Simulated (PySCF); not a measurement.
SiGeH3O2F3

SiGeH3O2F3 is a molecule drawn to mimic a surface site (built as: Ge site whose three back bonds go to OH, H, OSiF3; end group H), neutral, singlet. The structure, one conformer, was relaxed in the gas phase by PBE0-D3(BJ)/def2-SVP. No frequency run checks that it is a minimum.

SMILES: [OH][GeH2][O][Si](F)(F)F

```tsv
atom	x (Å)	y (Å)	z (Å)
Ge1	-1.033	-0.216	1.103
O2	-1.367	1.382	0.438
O3	0.143	-0.997	-0.018
Si4	1.199	-0.359	-1.045
F5	0.750	-0.494	-2.568
F6	1.375	1.213	-0.739
F7	2.637	-1.032	-0.905
H8	-2.328	-1.017	1.032
H9	-0.325	-0.163	2.463
H10	-0.568	1.902	0.284
```

Shieldings: GIAO PBE0/pcSseg-1. Shifts are against computed references at the same level: H TMS (σ 31.27 ppm), Si TMS (σ 352.0 ppm). Core levels by delta-SCF with SCAN, pcX-2 on the ionised atom and pcseg-1 elsewhere, spin-free X2C (2p3/2 is the spin-free 2p value less a third of a first-order spin-orbit splitting); from the vacuum level, for chosen atoms.

(1) Give the NMR and core-level values of the distinct atoms.

(2) By CAM-B3LYP/def2-SVPD (TDDFT singlets, Tamm-Dancoff triplets, ionisation by delta-SCF), where does absorption start, and what does vertical ionisation take?

Answers

(1) 
```csv
atoms,bonded to,σ (ppm),δ (ppm),core level (eV)
Ge1,2 O + 2 H,1324.2,-,-
O2,1 Ge + 1 H,278.4,-,1s 538.76
O3,1 Ge + 1 Si,262.4,-,1s 538.77
Si4,3 F + 1 O,448.9,-96.9,2p3/2 110.59
F5,1 Si,331.9,-,1s 693.51
F6,1 Si,332.2,-,1s 693.63
F7,1 Si,334.5,-,-
H8,1 Ge,25.89,5.38,-
H9,1 Ge,25.51,5.76,-
H10,1 O,29.13,2.14,-
```

Values are those of this one static structure; atoms that internal rotation interchanges would show their mean in an NMR spectrum.

(2) The lowest singlet lies at 7.75 eV (f 0.027), the strongest of the first 6 at 8.65 eV (f 0.102), the lowest triplet at 7.23 eV; vertical ionisation takes 11.89 eV.

Shieldings and excitations lack spin-orbit coupling, which matters at and next to atoms heavier than Zn.

Run times: 3 timed runs behind this (inputs of 10 atoms) took 29 s to 5.1 min of wall time each, on one thread of Arm Neoverse V1. Of these: PBE0/pcSseg-1 NMR shielding, 29 s; TDDFT CAM-B3LYP/def2-SVPD, 5.1 min. The times give a sense of scale, and aren't a controlled comparison. The hosts were shared, so the times are rough.
